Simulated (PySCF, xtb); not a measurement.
Al(H)2(OH)(PH3) (AlH6OP), SMILES P.[AlH2][OH] (of its parts, which are bonded in the computed structure), neutral, multiplicity 1.

Harmonic wavenumbers (cm⁻¹) from GFN2-xTB (xtb) at its own minimum, in rising order: 64, 125, 181, 210, 251, 386, 433, 480, 485, 637, 772, 897, 1075, 1096, 1121, 1708, 1796, 2320, 2373, 2397, 3770.

Question: What does PBE0-D3(BJ)/def2-SVP in PySCF give at its own minimum? (An estimate is asked for; the answer gives what the named calculation found.)

Answer: 65, 101, 190, 210, 289, 348, 484, 521, 652, 679, 752, 835, 989, 1113, 1117, 1879, 1908, 2462, 2487, 2493, 3981. Paired by order, the mean absolute difference is 69 cm⁻¹ and the zero-point energies are 32.3 and 33.7 kcal/mol.
